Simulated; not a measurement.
Values are calculated unless marked as measured or tabulated.
Species: I V. Configuration: [Kr] 4d8 5s2 5p3 (not the ground configuration).

Code: a radial shooting solver on a logarithmic mesh with Libxc functionals. Model: scalar-relativistic Kohn-Sham, BP86, spin-polarised, spherical densities, point nucleus; open shells are filled with parallel spins first (spin-orbit coupling, left out, can overturn this in heavy ions).

Energy parts (eV):
part                       energy
total                 -193472.967
kinetic                203103.988
electron-nucleus      -465085.924
Hartree                 73404.130
exchange-correlation    -4895.160

Orbitals (lengths in bohr, moments of r in powers of bohr; r(max) is where P^2 peaks):
\begin{tabular}{lrrrrr}
orbital & occ. & eigenvalue (eV) & r(max) & <1/r> & <r^4> \\ \hline
1s up & 1 & -33058.06 & 0.01754 & 56.84 & 2.641e-06 \\
1s down & 1 & -33057.88 & 0.01754 & 56.84 & 2.641e-06 \\
2s up & 1 & -5165.374 & 0.09911 & 13.02 & 0.0004500 \\
2s down & 1 & -5164.560 & 0.09910 & 13.03 & 0.0004499 \\
2p up & 3 & -4643.050 & 0.07948 & 12.46 & 0.0003254 \\
2p down & 3 & -4642.339 & 0.07947 & 12.46 & 0.0003253 \\
3s up & 1 & -1095.423 & 0.2855 & 4.671 & 0.01929 \\
3s down & 1 & -1094.920 & 0.2856 & 4.671 & 0.01926 \\
3p up & 3 & -926.2372 & 0.2793 & 4.440 & 0.02025 \\
3p down & 3 & -925.6651 & 0.2793 & 4.440 & 0.02021 \\
3d up & 5 & -673.1429 & 0.2315 & 4.203 & 0.01765 \\
3d down & 5 & -672.3533 & 0.2316 & 4.203 & 0.01761 \\
4s up & 1 & -244.0378 & 0.6770 & 1.910 & 0.5320 \\
4s down & 1 & -241.4479 & 0.6769 & 1.910 & 0.5314 \\
4p up & 3 & -190.2118 & 0.7095 & 1.758 & 0.7130 \\
4p down & 3 & -187.6189 & 0.7095 & 1.759 & 0.7111 \\
4d up & 5 & -111.0920 & 0.7635 & 1.501 & 1.328 \\
4d down & 3 & -108.4624 & 0.7636 & 1.503 & 1.314 \\
5s up & 1 & -64.8363 & 1.570 & 0.7754 & 14.69 \\
5s down & 1 & -61.5254 & 1.564 & 0.7759 & 15.07 \\
5p up & 3 & -50.7381 & 1.749 & 0.6842 & 23.57 \\
5p down & 0 & -47.5023 & 1.751 & 0.6780 & 25.21 \\
\end{tabular}

The highest occupied level is 5p up at -50.738 eV. Spin moment in Bohr magnetons: 5. Summed over all electrons, <r^2> = 33.17 bohr^2, which gives a Langevin (diamagnetic) susceptibility term of -26.3 x 10^-6 cm^3/mol.

The calculation behind this took 0.17 s of wall time on one thread (processor not recorded).
